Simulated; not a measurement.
Question: Md74+, configuration [Ar] 3d9 (the NIST ground configuration). Method: scalar-relativistic Kohn-Sham, SCAN, spin-polarised, spherical densities, finite nucleus; open shells are filled with parallel spins first (spin-orbit coupling, left out, can overturn this in heavy ions); meta-GGA in the generalised Kohn-Sham scheme; Fermi nuclear charge, rms radius 5.89 fm (estimated from 0.836 A^(1/3) + 0.57 fm); computed with a radial shooting solver on a logarithmic mesh with Libxc functionals. Some entries of the table are withheld. Estimate them.

orbital  occ.  eigenvalue (hartree)  r(max) (bohr)  <r> (bohr)
1s up       1             -5577.746       0.006773     0.01180
1s down     1             -5577.737       0.006773     0.01180
2s up       1             -1239.936        0.04146     0.04935
2s down     1             -1239.746        0.04145     0.04934
2p up       3             -1030.823        0.03651     0.04731
2p down     3             -1030.634        0.03650     0.04730
3s up       1             -454.7360         0.1169      0.1252
3s down     1             -454.3649         0.1169      0.1252
3p up       3             -396.5097         0.1214      0.1303
3p down     3             -396.1626         0.1214      0.1303
3d up       5             -355.8345            (1)      0.1183
3d down     4             -355.4387            (2)      0.1183

Answer: 
(1) 3d up r(max) (bohr): 0.09913
(2) 3d down r(max) (bohr): 0.09915

The run behind this took 0.14 s of wall time on one thread (processor not recorded).
